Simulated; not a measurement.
C4H9NSi, SMILES C#C[Si@H](C)NC.

Geometry optimised at B3LYP-D3(BJ)/def2-SVP. The structure was generated by enumeration; whether it is a known compound was not checked. The values are those of a single conformer.

Two levels are set side by side: PBE/def2-SVPD and ωB97X-V/def2-SVPD. Energy differences of separate SCF runs at the same geometry; the states with an electron removed or added have multiplicity 2 and 2. Differences are taken from unrounded values.

```tsv
quantity	ωB97X-V	PBE	PBE minus ωB97X-V
vertical ionisation energy (eV)	8.88	8.44	-0.44
vertical singlet–triplet gap (eV)	6.00	4.87	-1.13
```
